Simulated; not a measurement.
Reactions of `Cl[SiH2][S][GeH3]`.

Isolated molecules relaxed with PBE0-D4/def2-TZVP; ΔE leaves out vibrations. CCSD(T)/CBS is the MP2 limit (def2-TZVPP, def2-QZVPP) plus CCSD(T) − MP2 in def2-TZVPP, frozen cores. This one scheme is used for every species, atoms too. DFT in def2-TZVPP. No spin–orbit coupling; open shells (•) take unrestricted orbitals. Spin–orbit coupling would lower the free atoms: a little for Cl. For Ge outer-core shells are correlated without core-valence functions, so the limit isn't a true one: a few kJ/mol of doubt a bond, and 10 to 20 or more in all where bonds break to atoms. Scalar relativity is left out up to krypton. One conformer a species, not always the lowest.

```csv
reaction,PBE-D4 (kJ/mol),PBE0-D4 (kJ/mol),HF/CBS(def2) (kJ/mol),r2SCAN-D4 (kJ/mol),CCSD(T)/CBS(def2) (kJ/mol)
`Cl[SiH2][S][GeH3]` + `CS[SiH3]` → `[SiH3]S[CH2][GeH3]` + `S[SiH2]Cl`,65,67,70,67,62
`Cl[SiH2][S][GeH3]` + ethylene → `C=C[SiH2][S][GeH3]` + HCl,84,86,105,90,88
`Cl[SiH2][S][GeH3]` + NH₃ → `[NH2][GeH3]` + `S[SiH2]Cl`,56,57,41,54,54
`Cl[SiH2][S][GeH3]` + `O[SiH](F)S` → `O[SiH](F)[S][GeH3]` + `S[SiH2]Cl`,-3,-3,-4,-3,-2
`Cl[SiH2][S][GeH3]` + `C=CNC` → `C=CN(C)[SiH2]Cl` + `[SH][GeH3]`,1,0,-10,-3,-8
`Cl[SiH2][S][GeH3]` + H₂ → `[SiH3][S][GeH3]` + HCl,77,75,61,81,77
`Cl[SiH2][S][GeH3]` + `FC[SiH3]` → `FC([SiH3])[SiH2]Cl` + `[SH][GeH3]`,73,76,77,74,77
`Cl[SiH2][S][GeH3]` + H₂O → `O[SiH2][S][GeH3]` + HCl,4,4,-9,-1,2
`Cl[SiH2][S][GeH3]` + `CO[SiH](O)F` → `CO[SiH](F)[O][GeH3]` + `S[SiH2]Cl`,16,16,-11,10,9
`Cl[SiH2][S][GeH3]` → Cl• + `[SiH2][S][GeH3]`•,451,451,348,450,466
```

Largest T1 diagnostic: 0.014, for `[SiH2][S][GeH3]`•.

Wall-clock times of runs on species here (2 to 14 atoms): CCSD(T)/def2-QZVPP single point (5 runs), 0.15 to 10 s each on 2 threads, plus one NVIDIA H100 GPU for one of the runs; PBE0-D4/def2-TZVP vibrational analysis (21 runs), 0.15 s to 3.5 min each on 2 to 4 threads, plus one NVIDIA H100 GPU for 3 of the runs. They ran on various AMD EPYC, Arm Neoverse and Intel Xeon processors (where recorded). Some hosts and some GPUs were shared with other jobs. The program was a development build.
